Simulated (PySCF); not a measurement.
Molecule: `[Cl][Zn-2]([Cl])([Cl])[Cl]`, [Cl₄Zn]2-.

Geometry:
```
atom   x (Å)   y (Å)   z (Å)
 Cl1  -1.872  -0.371  -1.340
 Zn2   0.019  -0.020  -0.019
 Cl3   0.041   2.194   0.719
 Cl4   1.954  -0.419  -1.256
 Cl5  -0.050  -1.488   1.799
```

Total charge -2.

Geometry PBE0-D3(BJ)/def2-SVP throughout; GIAO in PySCF 2.14.0 with density-fitted response routines, gas phase, one conformer, non-relativistic; equivalent atoms averaged; functional PBE0.

For orientation, cc-pVDZ gives these absolute shieldings σ: Cl1/Cl3/Cl4/Cl5 1028.7, Zn2 1627.0 ppm.

A run gave: Cl1/Cl3/Cl4/Cl5 1051.0, Zn2 2007.2 ppm (absolute shieldings σ).

Problem. Which basis set was used in that run?
A. def2-TZVP
B. 6-31G
C. aug-cc-pVDZ
D. cc-pVTZ
E. 6-31G*

Solution. B. Zn2 tells them apart best: 6-31G gives 2007.2, 6-31G* gives 1998.5, def2-TZVP gives 1609.8, cc-pVTZ gives 1605.8, aug-cc-pVDZ gives 1576.2 ppm.

Cost: 6 timed runs behind this (inputs of 5 atoms) took 12 to 32 s of wall time each (median 20 s), on one thread of Arm Neoverse V1 (where recorded). Some hosts were shared, so the times are rough.
